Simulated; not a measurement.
Correlation energies from several functionals, in hartree. Species: In3+ [Kr] 4d10; Sn4+ [Kr] 4d10; P4+ [Ne] 3s1; Li [He] 2s1; B2+ [He] 2s1. Method: non-relativistic Kohn-Sham, PBE, spin-polarised, spherical densities, point nucleus; computed with a radial shooting solver on a logarithmic mesh with Libxc functionals. Every spin shell is full or empty, so the densities are truly spherical. Functionals are evaluated on that one density, not self-consistently.

functional,In3+,Sn4+,P4+,Li,B2+
PW92,-4.5284,-4.5805,-0.93642,-0.15072,-0.18949
Wigner,-2.4850,-2.4909,-0.55047,-0.10418,-0.11104
Chachiyo,-4.4700,-4.5225,-0.92096,-0.14757,-0.18594
PBE,-2.5213,-2.5474,-0.40708,-0.051003,-0.055411
OP (B88),-2.3332,-2.3539,-0.45209,-0.061891,-0.072827
TPSS,-2.5231,-2.5493,-0.40857,-0.049222,-0.053629
SCAN,-2.4975,-2.5180,-0.40549,-0.045993,-0.052952
r2SCAN,-2.5108,-2.5316,-0.40933,-0.046039,-0.053034
B95,-3.0798,-3.1235,-0.49680,-0.054075,-0.068225

Timing: 5 timed runs behind this took 0.13 to 0.29 s of wall time each (median 0.17 s), on one thread (processor not recorded).
